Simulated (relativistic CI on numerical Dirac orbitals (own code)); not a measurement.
# Bh4+ (6d3) in a crystal field

Calculated by Dirac-Coulomb-Breit CI, KLI orbitals optimised for each configuration, QED by a radiative potential, valence Slater integrals scaled by 0.8, one configuration in a parametric crystal field (own radial code).

Field parameters in Wybourne normalisation: Td as Oh with Dq negative (B⁴₀ = 21Dq, B⁴₄ = √(5/14) B⁴₀). The field is a parameter set, without covalency.

S and J are read from ⟨S²⟩ = S(S + 1) and ⟨J²⟩ = J(J + 1) of each level; they are not fictitious spins.

Td, 10Dq = -4200 cm⁻¹, the lowest 10 levels:

| E (cm⁻¹) | Degeneracy | Irrep | S | J |
| --- | --- | --- | --- | --- |
| 0.0 | 4 | Γ8 | 1.26 | 1.63 |
| 8984 | 2 | Γ7 | 1.44 | 2.54 |
| 10514 | 4 | Γ8 | 1.41 | 2.60 |
| 14353 | 4 | Γ8 | 1.18 | 2.81 |
| 15161 | 2 | Γ7 | 1.17 | 3.47 |
| 15789 | 4 | Γ8 | 1.07 | 3.52 |
| 15951 | 2 | Γ6 | 1.24 | 3.62 |
| 16419 | 2 | Γ6 | 0.92 | 4.29 |
| 17915 | 4 | Γ8 | 0.95 | 3.92 |
| 18311 | 2 | Γ6 | 1.16 | 1.20 |

Td, 10Dq = -7600 cm⁻¹, the lowest 10 levels:

| E (cm⁻¹) | Degeneracy | Irrep | S | J |
| --- | --- | --- | --- | --- |
| 0.0 | 4 | Γ8 | 1.23 | 1.87 |
| 8875 | 2 | Γ7 | 1.45 | 2.59 |
| 11479 | 4 | Γ8 | 1.39 | 2.82 |
| 13897 | 4 | Γ8 | 1.12 | 2.99 |
| 15996 | 2 | Γ7 | 1.10 | 3.44 |
| 16145 | 2 | Γ6 | 1.14 | 4.17 |
| 16176 | 4 | Γ8 | 1.04 | 3.58 |
| 17310 | 2 | Γ6 | 1.08 | 3.68 |
| 19026 | 2 | Γ6 | 1.05 | 1.74 |
| 19314 | 4 | Γ8 | 0.80 | 4.23 |

Td, 10Dq = -11000 cm⁻¹, the lowest 10 levels:

```json
{"E (cm⁻¹)": "0.0", "Degeneracy": "4", "Irrep": "Γ8", "S": "1.18", "J": "2.17"}
{"E (cm⁻¹)": "9218", "Degeneracy": "2", "Irrep": "Γ7", "S": "1.46", "J": "2.64"}
{"E (cm⁻¹)": "12439", "Degeneracy": "4", "Irrep": "Γ8", "S": "1.38", "J": "3.10"}
{"E (cm⁻¹)": "13870", "Degeneracy": "4", "Irrep": "Γ8", "S": "1.06", "J": "3.08"}
{"E (cm⁻¹)": "16455", "Degeneracy": "2", "Irrep": "Γ6", "S": "1.18", "J": "4.11"}
{"E (cm⁻¹)": "16952", "Degeneracy": "4", "Irrep": "Γ8", "S": "1.05", "J": "3.40"}
{"E (cm⁻¹)": "17354", "Degeneracy": "2", "Irrep": "Γ7", "S": "1.01", "J": "3.42"}
{"E (cm⁻¹)": "18786", "Degeneracy": "2", "Irrep": "Γ6", "S": "1.04", "J": "3.76"}
{"E (cm⁻¹)": "20194", "Degeneracy": "2", "Irrep": "Γ6", "S": "0.94", "J": "2.07"}
{"E (cm⁻¹)": "20787", "Degeneracy": "4", "Irrep": "Γ8", "S": "0.76", "J": "4.25"}
```

Levels of this model without a field, named by their leading LS term (the scale mimics covalency, so terms lie below those of the real free ion): 4F_3/2 0, 4F_5/2 9694, 4F_7/2 15135, 4P_3/2 15321, 2G_9/2 17058, 4P_1/2 17995, 2G_7/2 26934, 4P_5/2 27672 cm⁻¹.
